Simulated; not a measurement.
`I[SiH]1BC1`. Total charge 0; spin multiplicity 1. I takes the def2 core potential.

```xyz
8

I    -1.496    1.603    2.145
Si   -0.956    0.367    0.122
B     0.074   -1.219    0.113
C     0.909   -0.167   -0.513
H    -1.460    1.142   -1.031
H     0.334   -2.105    0.856
H     1.967   -0.032   -0.294
H     0.628    0.412   -1.399
```

List the harmonic frequencies (cm⁻¹, unscaled) at PBE0-D4/def2-TZVP. (Best estimate.)

Computed: 129, 175, 294, 352, 558, 592, 632, 726, 774, 835, 870, 977, 1179, 1436, 2254, 2715, 3090, 3157.

Is this a minimum?

Yes, all 18 modes are real.

Give the ideal-gas thermochemistry at 298.15 K and 1 bar (rigid rotor, harmonic oscillator; point group C1, symmetry number 1).

Zero-point energy 124.1 kJ/mol; H(298) − E = 141.7 kJ/mol; entropy 331.1 J/(mol·K), of which translation 173.7, rotation 114.0, vibration 43.3; G(298) − E = 43.0 kJ/mol.

And at 400, 500, 600, 800 and 1000 K?


| T (K) | H − E (kJ/mol) | S (J/mol/K) | G − E (kJ/mol) |
| --- | --- | --- | --- |
| 400 | 151.7 | 359.8 | 7.8 |
| 500 | 163.0 | 384.8 | -29.5 |
| 600 | 175.2 | 407.1 | -69.1 |
| 800 | 201.9 | 445.4 | -154.4 |
| 1000 | 230.8 | 477.7 | -246.8 |

Wall times of runs on this molecule (8 atoms): PBE0-D4/def2-TZVP relaxation, 50 s; PBE0-D4/def2-TZVP vibrational analysis, 3.1 min. They ran on 2 threads of Arm Neoverse V1. The hosts were shared, and the program was a development build.
